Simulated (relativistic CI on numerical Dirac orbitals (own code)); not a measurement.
Radial parameters of U XXXV

These numbers are calculated, not measured: Dirac-Coulomb-Breit CI, separate exchange-only KLI orbitals for each configuration, model QED (radiative potential, 1s self-energy scaled to tabulated hydrogen-like ionisation energies), unscaled Slater integrals (own radial code, finite nucleus).

Slater integrals F^k, G^k are unscaled and averaged over j, outside the closed core [Ar] 3d10; ζ comes from projecting the Hamiltonian with its Breit term on Σ l·s of the shell.

- 4s²4p⁶4d¹⁰4f¹²: F^2(4f,4f) = 315120, F^4(4f,4f) = 204950, F^6(4f,4f) = 149720, ζ(4f) = 26988 cm⁻¹; <r>(4f) = 0.3311, <r^2>(4f) = 0.1261 (bohr units).
- 4s²4p⁶4d¹⁰4f¹¹5s: F^2(4f,4f) = 317660, F^4(4f,4f) = 206720, F^6(4f,4f) = 151050, ζ(4f) = 27467, G^3(4f,5s) = 44970 cm⁻¹; <r>(4f) = 0.3289, <r^2>(4f) = 0.1243, <r>(5s) = 0.5907, <r^2>(5s) = 0.3891 (bohr units).
- 4s²4p⁶4d⁹4f¹³: ζ(4d) = 145390, F^2(4d,4f) = 289610, F^4(4d,4f) = 188210, G^1(4d,4f) = 308480, G^3(4d,4f) = 208500, G^5(4d,4f) = 151900, ζ(4f) = 26806 cm⁻¹; <r>(4d) = 0.3449, <r^2>(4d) = 0.1364, <r>(4f) = 0.3315, <r^2>(4f) = 0.1264 (bohr units).

Averages of the first 10 configurations, taken without configuration mixing, which lowers the lowest level and can move excited configurations by several eV; other configurations of the list can lie among them:

```
     Configuration  Parity  States  Average energy above the lowest level (eV)
    4s²4p⁶4d¹⁰4f¹²    even      91                                        13.5
  4s²4p⁶4d¹⁰4f¹¹5s     odd     728                                       212.0
     4s²4p⁶4d⁹4f¹³     odd     140                                       382.5
 4s²4p⁶4d¹⁰4f¹⁰5s²    even    1001                                       423.6
  4s²4p⁶4d¹⁰4f¹¹5p    even    2184                                       335.6
     4s²4p⁶4d⁸4f¹⁴    even      45                                       754.4
4s²4p⁶4d¹⁰4f¹⁰5s5p     odd   12012                                       543.5
    4s²4p⁵4d¹⁰4f¹³    even      84                                       754.2
   4s²4p⁶4d⁹4f¹²5s    even    1820                                       578.5
  4s²4p⁶4d¹⁰4f¹¹5f    even    5096                                       622.3
```

Run time: the run behind this took 2.4 s on one thread (processor not recorded).
